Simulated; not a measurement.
Reactions of `CNB(C)O`.

Computed with an electronic-structure code on PBE0-D4/def2-TZVP structures; ΔE is electronic, products minus reactants. CCSD(T)/CBS adds triple-zeta CCSD(T) − MP2 to the extrapolated MP2 energy (def2 sets, frozen cores). This one scheme is used for every species. Functionals use def2-TZVPP. Elements past krypton have def2 core potentials. For In outer-core shells are correlated without core-valence functions, which leaves a few kJ/mol of doubt a bond. Each species was taken in one conformer, which may not be the lowest.

```csv
reaction,ωB97M-V (kJ/mol),PBE0-D4 (kJ/mol),CCSD(T)/CBS(def2) (kJ/mol)
`CNB(C)O` + `OBS` → `CNBO` + `COBS`,86,87,88
`CNB(C)O` + `OCS` → `CB(O)SCO` + CH₃NH₂,32,26,30
`CNB(C)O` + `CSCO` → `COCSC` + `CB(N)O`,-1,1,1
`CNB(C)O` + `[F][In]([F])[Cl]` → `CNB(C)Cl` + `[OH][In]([F])[F]`,99,98,93
`CNB(C)O` + `C1N[SiH2]1` → `C[SiH]1CN1` + `CNBO`,-11,-9,-9
`CNB(C)O` + `OCF` → `CB(O)OCF` + CH₃NH₂,-20,-15,-18
`CNB(C)O` + `CC[SiH3]` → `CNB(C)[SiH3]` + ethanol,201,189,198
`CNB(C)O` + `[SiH3]SCS` → `CSCS[SiH3]` + `CNBO`,34,32,33
`CNB(C)O` + `NCBF` → `CB(O)CN` + `CNBF`,-26,-25,-25
`CNB(C)O` + `N[SiH2][SiH](N)O` → `CBNC` + `N[Si@H](O)[Si@H](N)O`,-2,2,-4
```

Largest T1 diagnostic: 0.018, for `[OH][In]([F])[F]`.

Wall-clock times of runs on species here: PBE0-D4/def2-TZVP vibrational analysis (24 runs), 20 s to 4.3 min each. They ran on 2 to 4 threads of various AMD EPYC, Arm Neoverse and Intel Xeon processors (where recorded). Some shared hosts; development build.
